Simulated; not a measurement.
Two isomers of C3H8BCl: A = `BC(Cl)CC`, B = `CC(C)BCl`.

Calculated with an electronic-structure code (gas phase, PBE0-D4/def2-TZVP geometries, no zero-point term in ΔE). CCSD(T)/CBS is the MP2 limit (def2-TZVPP, def2-QZVPP) plus CCSD(T) − MP2 in def2-TZVPP, frozen cores. Functionals use def2-TZVPP. B3LYP here is the variant with VWN-RPA as its local correlation; programs differ in this. Each species was taken in one conformer, which may not be the lowest. Close contacts that the SMILES don't draw, and that count in the energies: Cl···B 2.13 Å in `BC(Cl)CC`.

Task: Which isomer does CCSD(T)/CBS put lower? Give the gap. (Estimate.)

Result: The calculation gave: B, by 34.1 kcal/mol.

Task: Give E(B) − E(A) in kcal/mol with PBE0-D4, CCSD(T)/def2-TZVPP, B3LYP, B3LYP-D4, CCSD/def2-TZVPP, MP2/def2-TZVPP, ωB97M-V. (Best estimate.)

Result: The calculation gave: PBE0-D4 -33.4, CCSD(T)/def2-TZVPP -34.3, B3LYP -34.0, B3LYP-D4 -33.9, CCSD/def2-TZVPP -35.2, MP2/def2-TZVPP -34.6, ωB97M-V -34.0. None reverses the order clearly.

Largest T1 diagnostic: 0.010.

In def2-TZVPP, CCSD(T) changes the Hartree–Fock value by +3.3 kcal/mol (the triples alone add +0.9 kcal/mol) and MP2 changes it by +3.0 kcal/mol. From PBE to PBE0 (25 % exact exchange), in def2-TZVPP and without D4, E(B) − E(A) moves by −1.4 kcal/mol.

Wall times of runs on species here (13 atoms): PBE0-D4/def2-TZVPP single point (2 runs), 3.2 to 3.5 s each; B97M-V/def2-TZVPP single point, 11 s; PBE0-D4/def2-TZVP relaxation (2 runs), 28 to 49 s each; CCSD(T)/def2-TZVPP single point (2 runs), 3.3 to 3.7 min each. They ran on 4 threads of Arm Neoverse V1. The hosts were shared, so the times are rough. The program was a development build.
